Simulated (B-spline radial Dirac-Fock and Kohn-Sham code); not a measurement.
## Elastic scattering of 8.25 keV electrons by atomic radium

The computed values come from a radial atomic solver: relativistic (Dirac) partial waves in the static field of the Dirac-Fock atom with Furness-McCarthy exchange, without polarisation or absorption potentials.

```tsv
θ (°)	dσ/dΩ (a₀²/sr)	Sherman function
5	31.9	0.000
10	4.26	-0.001
15	1.31	0.001
20	0.567	0.008
25	0.294	0.015
30	0.177	0.014
35	0.116	0.002
40	0.0817	-0.022
45	0.0605	-0.049
50	0.0471	-0.067
55	0.0380	-0.068
60	0.0315	-0.047
65	0.0265	-0.006
70	0.0224	0.050
75	0.0189	0.113
80	0.0159	0.174
85	0.0132	0.225
90	0.0109	0.253
95	0.00913	0.244
100	0.00780	0.184
105	0.00702	0.072
110	0.00680	-0.071
115	0.00715	-0.201
120	0.00805	-0.286
125	0.00945	-0.319
130	0.0113	-0.314
135	0.0135	-0.288
140	0.0159	-0.253
145	0.0185	-0.215
150	0.0210	-0.178
155	0.0234	-0.144
160	0.0256	-0.111
165	0.0274	-0.081
170	0.0287	-0.053
175	0.0296	-0.026
```

The total elastic cross section is 5.07 a₀², the first transport cross section 0.243 a₀² and the second, weighted with (3/2) sin²θ, 0.349 a₀². The mean deflection is ⟨1 − cos θ⟩ = 0.0480, and 1.5 % of the collisions scatter beyond 90°.

On this grid of angles the cross section has a minimum near 110°.

Phase shifts modulo π (rad) for κ = −1 to −5: -1.531, -0.243, 1.526, 0.478, -0.285.
